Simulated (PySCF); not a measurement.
C₅H₁₀F₂OSi.
SMILES with atom numbers: `[F:1][CH:2]([F:3])[C@@H:4]1[CH2:5][O:6][CH2:7][CH2:8][SiH2:9]1` (hydrogens: H10 on C2; H11 on C4; H12, H13 on C5; H14, H15 on C7; H16, H17 on C8; H18, H19 on Si9)

A GFN2-xTB structure was refined with PBE0-D3(BJ)/def2-SVP geometry optimisation, gas phase in PySCF. Its GFN2-xTB values:

```json
{"coordinate": "C2–F3", "GFN2-xTB": "1.347 Å"}
{"coordinate": "C2–C4", "GFN2-xTB": "1.470 Å"}
{"coordinate": "C4–C5", "GFN2-xTB": "1.558 Å"}
{"coordinate": "C4–Si9", "GFN2-xTB": "1.928 Å"}
{"coordinate": "C4–H11", "GFN2-xTB": "1.110 Å"}
{"coordinate": "C5–O6", "GFN2-xTB": "1.404 Å"}
{"coordinate": "C5–H12", "GFN2-xTB": "1.085 Å"}
{"coordinate": "C5–H13", "GFN2-xTB": "1.069 Å"}
{"coordinate": "O6–C7", "GFN2-xTB": "1.394 Å"}
{"coordinate": "C7–C8", "GFN2-xTB": "1.538 Å"}
{"coordinate": "C7–H14", "GFN2-xTB": "1.115 Å"}
{"coordinate": "C7–H15", "GFN2-xTB": "1.098 Å"}
{"coordinate": "C8–H16", "GFN2-xTB": "1.108 Å"}
{"coordinate": "C8–H17", "GFN2-xTB": "1.099 Å"}
{"coordinate": "Si9–H18", "GFN2-xTB": "1.458 Å"}
{"coordinate": "Si9–H19", "GFN2-xTB": "1.478 Å"}
{"coordinate": "F1–C2–F3", "GFN2-xTB": "103.9°"}
{"coordinate": "F1–C2–C4", "GFN2-xTB": "112.7°"}
{"coordinate": "C2–C4–C5", "GFN2-xTB": "111.7°"}
{"coordinate": "C2–C4–Si9", "GFN2-xTB": "112.6°"}
{"coordinate": "F3–C2–C4", "GFN2-xTB": "111.8°"}
{"coordinate": "C4–C5–O6", "GFN2-xTB": "113.6°"}
{"coordinate": "C5–O6–C7", "GFN2-xTB": "114.6°"}
{"coordinate": "C7–C8–Si9", "GFN2-xTB": "110.4°"}
{"coordinate": "F1–C2–C4–C5", "GFN2-xTB": "60°"}
{"coordinate": "C2–C4–C5–O6", "GFN2-xTB": "179°"}
{"coordinate": "C2–C4–Si9–C8", "GFN2-xTB": "164°"}
{"coordinate": "C7–C8–Si9–C4", "GFN2-xTB": "-40°"}
```

Task: How do these coordinates change at the PBE0-D3(BJ)/def2-SVP level?

Result: 
```tsv
coordinate	PBE0-D3(BJ)/def2-SVP (Å or °)	change
Si9–H18	1.496	+0.038
C2–C4	1.506	+0.036
C5–H13	1.100	+0.031
C4–Si9	1.901	-0.027
C5–H12	1.109	+0.024
C4–C5	1.539	-0.019
Si9–H19	1.494	+0.016
C7–H14	1.101	-0.014
C7–H15	1.110	+0.012
C2–F3	1.357	+0.010
O6–C7	1.403	+0.009
C7–C8	1.531	-0.007
C8–H16	1.103	-0.005
C4–H11	1.105	-0.005
C5–O6	1.400	-0.004
C8–H17	1.102	+0.003
F1–C2–F3	106.7	+2.8
C2–C4–Si9	114.9	+2.3
F1–C2–C4	110.8	-1.9
F3–C2–C4	110.9	-0.9
C4–C5–O6	112.7	-0.9
C2–C4–C5	112.5	+0.8
C5–O6–C7	115.4	+0.8
C7–C8–Si9	109.7	-0.7
C2–C4–Si9–C8	170	+6
C2–C4–C5–O6	174	-5
F1–C2–C4–C5	65	+5
C7–C8–Si9–C4	-42	-2
```

The energy falls by 0.125 eV over 12 energy and gradient evaluations, the largest force component goes from 0.0296 to 3.5e-04 Eh/bohr, and the atoms move by 0.074 Å rms after alignment. The bond that changes most is Si9–H18 (SiH2 silicon to Si–H hydrogen), which lengthens by 0.038 Å. Bonds longer at the end by more than 0.005 Å: 8 of 19; shorter: 5. Rotational constants go from 2322, 958.7, 778.8 to 2330, 950.1, 768.7 MHz.

The run used 180 basis functions and 72 SCF cycles in all. Hardware: an Intel Xeon at 2.50 GHz with one thread, shared host with 64 logical CPUs at a one-minute load of 62. Cost: 7.5 min, 0.77 GiB resident at most.

No PBE0-D3(BJ)/def2-SVP frequencies stand behind this structure, so it isn't proved a minimum. The numbers are those of one conformer.
